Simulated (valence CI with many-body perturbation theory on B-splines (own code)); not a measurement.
Missing levels of At⁷⁸⁺

Calculated by configuration interaction combined with many-body perturbation theory (CI+MBPT): five valence electrons over a frozen Dirac-Fock core [He], a basis of 9 s, 9 p, 8 d, 6 f, 3 g, 1 h functions for each j, with the one-electron correlation potential Σ1 (screened to all orders), the two-electron term Σ2, the three-electron term Σ3, Breit, model QED; selected single and double excitations, second order for the rest (own B-spline code, finite nucleus).

No measured spectrum was set against this ion. As an estimate, large intervals hold to a few tenths of a per cent, small ones and those within an open d or f shell to about a per cent. Among the levels kept, up to 1200 cm⁻¹ of a level comes from second order outside the variational space, and about a tenth of that is noise between levels of different J, which matters for small intervals.

```
                       Level   E (eV)
  (2s^2 2p1/2^2 2p3/2) J=3/2      0.0
  (2s^2 2p1/2 2p3/2^2) J=3/2   2677.6
  (2s^2 2p1/2 2p3/2^2) J=5/2        ?
  (2s^2 2p1/2 2p3/2^2) J=1/2   2767.5
  (2s 2p1/2^2 2p3/2^2) J=5/2   3113.4
  (2s 2p1/2^2 2p3/2^2) J=1/2   3243.2
  (2s 2p1/2^2 2p3/2^2) J=3/2   3244.4
        (2s^2 2p3/2^3) J=3/2   5453.2
(2s 2p1/2 2p3/2^3) J=3/2 [a]        ?
    (2s 2p1/2 2p3/2^3) J=5/2   5869.9
    (2s 2p1/2 2p3/2^3) J=1/2   5955.1
(2s 2p1/2 2p3/2^3) J=3/2 [b]   5960.8
     (2p1/2^2 2p3/2^3) J=3/2   6441.4
          (2s 2p3/2^4) J=1/2   8657.9
       (2p1/2 2p3/2^4) J=1/2        ?
     (2s^2 2p1/2^2 3s) J=1/2        ?
  (2s^2 2p1/2^2 3p1/2) J=1/2        ?
  (2s^2 2p1/2^2 3p3/2) J=3/2  12536.7
  (2s^2 2p1/2^2 3d3/2) J=3/2        ?
  (2s^2 2p1/2^2 3d5/2) J=5/2  12849.7
```

Levels are named by their leading jj configuration (3d3/2^4 stands for four electrons in 3d with j = 3/2), which in mixed levels can hold well under half, so a name can repeat and another be missing. Letters in brackets count levels of one name in rising energy.

Problem. The levels stand in rising order. What does the calculation give for the missing energies?

Solution. (2s^2 2p1/2 2p3/2^2) J=5/2 2700.1; (2s 2p1/2 2p3/2^3) J=3/2 [a] 5826.5; (2p1/2 2p3/2^4) J=1/2 9156.5; (2s^2 2p1/2^2 3s) J=1/2 11597.9; (2s^2 2p1/2^2 3p1/2) J=1/2 11730.5; (2s^2 2p1/2^2 3d3/2) J=3/2 12642.6.

Timing: the run behind this took 2.8 min on one thread of Arm Neoverse V1. The host was shared with other jobs.
